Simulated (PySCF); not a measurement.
SMILES FC[C@@H]1CC=COC1, C6H9FO

Molfile (atoms numbered from 1):
```
C6H9FO
     RDKit          3D

 17 17  0  0  0  0  0  0  0  0999 V2000
   -2.0603   -0.5121   -1.5835 F   0  0  0  0  0  0  0  0  0  0  0  0
   -2.0296   -0.3089   -0.2246 C   0  0  0  0  0  0  0  0  0  0  0  0
   -0.6000   -0.0929    0.2581 C   0  0  2  0  0  0  0  0  0  0  0  0
    0.0357    1.1522   -0.3668 C   0  0  0  0  0  0  0  0  0  0  0  0
    1.5112    1.1410   -0.0949 C   0  0  0  0  0  0  0  0  0  0  0  0
    2.1435    0.0450    0.3015 C   0  0  0  0  0  0  0  0  0  0  0  0
    1.5791   -1.1813    0.4588 O   0  0  0  0  0  0  0  0  0  0  0  0
    0.2793   -1.3017   -0.0803 C   0  0  0  0  0  0  0  0  0  0  0  0
   -2.6514    0.5702   -0.0262 H   0  0  0  0  0  0  0  0  0  0  0  0
   -2.4772   -1.1971    0.2338 H   0  0  0  0  0  0  0  0  0  0  0  0
   -0.6276    0.0214    1.3470 H   0  0  0  0  0  0  0  0  0  0  0  0
   -0.4116    2.0560    0.0541 H   0  0  0  0  0  0  0  0  0  0  0  0
   -0.1550    1.1615   -1.4446 H   0  0  0  0  0  0  0  0  0  0  0  0
    2.0530    2.0644   -0.2076 H   0  0  0  0  0  0  0  0  0  0  0  0
    3.1939    0.0215    0.5498 H   0  0  0  0  0  0  0  0  0  0  0  0
   -0.1342   -2.2222    0.3403 H   0  0  0  0  0  0  0  0  0  0  0  0
    0.3441   -1.4051   -1.1718 H   0  0  0  0  0  0  0  0  0  0  0  0
  1  2  1  0
  2  3  1  0
  3  4  1  0
  4  5  1  0
  5  6  2  0
  6  7  1  0
  7  8  1  0
  8  3  1  0
  2  9  1  0
  2 10  1  0
  3 11  1  1
  4 12  1  0
  4 13  1  0
  5 14  1  0
  6 15  1  0
  8 16  1  0
  8 17  1  0
M  END
```

Computed, not measured: PySCF, GIAO HF/pcSseg-1 magnetisability, rotational g tensor and spin-rotation constants, non-relativistic, gas phase. Geometry: GFN2-xTB.

(1) How diamagnetic is it, and how anisotropic?

(2) Split it along the inertial axes a, b, c into diamagnetic and paramagnetic parts about the centre of mass, with the quadrupole moment.

(3) And the rotational g tensor?

## Answers

(1) Isotropic -1187 × 10⁻³⁰ J/T², or -71.5 × 10⁻⁶ cm³/mol; principal values -1279, -1184, -1099 × 10⁻³⁰ J/T², anisotropy 156 × 10⁻³⁰ J/T² (root of half the summed squared differences of the principal values). The susceptibility is in cgs units.

(2) 
| axis | χ (10⁻⁶ cm³/mol) | diamagnetic (10⁻⁶ cm³/mol) | paramagnetic (10⁻⁶ cm³/mol) | summed x² of all electrons (Å²) | quadrupole Θ (D Å) |
| --- | --- | --- | --- | --- | --- |
| a | -71.8 | -401.7 | 329.9 | 178.1 | -2.28 |
| b | -66.8 | -873.5 | 806.7 | 66.9 | +2.15 |
| c | -75.9 | -1039.7 | 963.8 | 27.8 | +0.13 |

Anisotropies 2χaa − χbb − χcc = -1.0 and 2χbb − χaa − χcc = +14.2 × 10⁻⁶ cm³/mol. Θ is traceless in Buckingham's convention.

(3) 
| axis | rotational constant (GHz) | g | nuclear part | electronic part |
| --- | --- | --- | --- | --- |
| a | 4.1122 | -0.0260 | 0.6113 | -0.6373 |
| b | 1.4776 | -0.0147 | 0.5453 | -0.5600 |
| c | 1.2325 | -0.0063 | 0.5518 | -0.5581 |

Asymmetric top; isotopes 12C, 19F, 1H, 16O; no vibrational averaging.

The PySCF run behind this (17 atoms in its input) needed 18 s of wall time on one thread of Intel Xeon 6975P-C, with a peak memory of 0.81 GiB. The host was shared, so the time is rough.
